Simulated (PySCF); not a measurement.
C2H3AlClF, SMILES [Al]([Cl])([CH]=C)[F]. Atoms are numbered in the order given.

```xyz
8

Al     0.5167     0.1575     0.0000
F      1.9415     1.0074     0.0000
Cl    -1.2577     1.2685     0.0000
C      0.4510    -1.7615     0.0000
C     -0.7308    -2.3982     0.0000
H      1.3620    -2.3742     0.0000
H     -0.8085    -3.4927     0.0000
H     -1.6832    -1.8542     0.0000
```

The structure is a stationary point at PBE0-D3(BJ)/def2-SVP. One conformer was computed; it need not be the lowest.

Calculation: PBE/def2-TZVP (PySCF).

ESP charges are fitted to the potential on shells at 1.4 to 2.0 van der Waals radii. Atomic charges (e):

| atom | Löwdin | IAO | meta-Löwdin | ESP fit | Mulliken |
|---|---|---|---|---|---|
| Al1 | -0.25 | 1.17 | 1.02 | 0.84 | 0.59 |
| F2 | 0.00 | -0.54 | -0.51 | -0.39 | -0.30 |
| Cl3 | 0.32 | -0.34 | -0.31 | -0.27 | -0.23 |
| C4 | -0.30 | -0.51 | -0.40 | -0.33 | -0.24 |
| C5 | -0.17 | -0.24 | -0.19 | -0.33 | -0.22 |
| H6 | 0.15 | 0.16 | 0.13 | 0.15 | 0.13 |
| H7 | 0.12 | 0.16 | 0.13 | 0.19 | 0.12 |
| H8 | 0.13 | 0.15 | 0.13 | 0.14 | 0.14 |
